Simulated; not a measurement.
Born–Oppenheimer molecular dynamics of CH4BCl2N (9 atoms, charge 0, multiplicity 1). It starts at the highest image of a converged band. Of that band: The profile has 2 maxima (images 2, 6) with wells between them (image 3): this band takes more than one step, which may be the mechanism or a detour left from its start path. Neighbouring images differ by up to 1.7 eV, so the band resolves the path poorly. A vibrational analysis at the climbing image gives one clearly imaginary mode, 1456i cm⁻¹: a first-order saddle point.

All numbers below come from UKS PBE-D4/def2-SVP.

```
ensemble                      : NVE (velocity Verlet)
time step                     : 0.5 fs
steps asked                   : 200
starting velocities drawn for : 100 K
seed                          : 4864
```

First frame:

```xyz
9
Properties=species:S:1:pos:R:3
N -0.997 -0.363 0.786
C 0.397 0.235 0.417
B 0.800 0.264 -1.008
Cl -0.356 -0.362 -2.255
Cl 2.392 0.834 -1.551
H -1.468 0.078 1.584
H -1.573 -0.447 -0.065
H 0.875 0.722 1.275
H 0.018 -1.007 0.800
```

Q: How far do the bonds stretch over the last three quarters of this one trajectory? (Pairs bonded in most of those frames.)

A: 
| bond | mean (Å) | spread (Å) | shortest | longest |
| --- | --- | --- | --- | --- |
| N1–C2 | 1.435 | 0.045 | 1.34 | 1.49 |
| N1–H6 | 1.022 | 0.010 | 1.00 | 1.04 |
| N1–H7 | 1.024 | 0.009 | 1.01 | 1.04 |
| C2–B3 | 1.571 | 0.055 | 1.47 | 1.66 |
| C2–H8 | 1.119 | 0.023 | 1.07 | 1.18 |
| B3–Cl4 | 1.770 | 0.039 | 1.70 | 1.84 |
| B3–Cl5 | 1.767 | 0.050 | 1.68 | 1.86 |

Mean temperature of the second half: 1055 K. The conserved energy stayed within 2.4 meV per atom of its start (net change 0.049 meV per atom), so there is no drift, though single steps change it by up to 23 meV in the whole system, a sign of fast motions only just resolved. The system heated up, since it started high on the potential surface and ran downhill. A run of 0.1 ps of so small a system gives no equilibrium averages. The orbitals stay closed-shell, which can raise the energy where a bond breaks towards radicals; this wasn't checked here.

The run took 4.7 min on 2 threads of Intel(R) Xeon(R) 6975P-C (Granite Rapids), on a shared host, peak memory 0.18 GiB.
